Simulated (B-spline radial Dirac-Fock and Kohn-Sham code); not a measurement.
In the model described below, an L2 (2p1/2) vacancy in Lr²⁺ in the configuration [Rn] 5f14 7s1, lives for 0.050 fs, which corresponds to a natural width of 13.2 eV. Out of 1000 such holes, about 564 decay by emitting a photon, 196 by a Coster-Kronig transition that moves the hole within the L shell, and the rest by ordinary Auger emission. The strongest X-ray line is Lβ1 (L2-M4) at 23924.5 eV, with 74 % of the radiative rate. The strongest electron group is L2-L3M4 near 1383 eV, with 22 % of the non-radiative rate. The Coster-Kronig yields by final subshell (the deeper hole where both stay in the shell) are L3 0.196.

Model: independent-particle radiative and Coulomb Auger rates from relativistic LDA hole-state orbitals, with Dirac-Fock energies. Program: a radial finite-basis atomic code.

Values without a named source are computed, but for edge energies of neutral atoms, which are taken from tables.
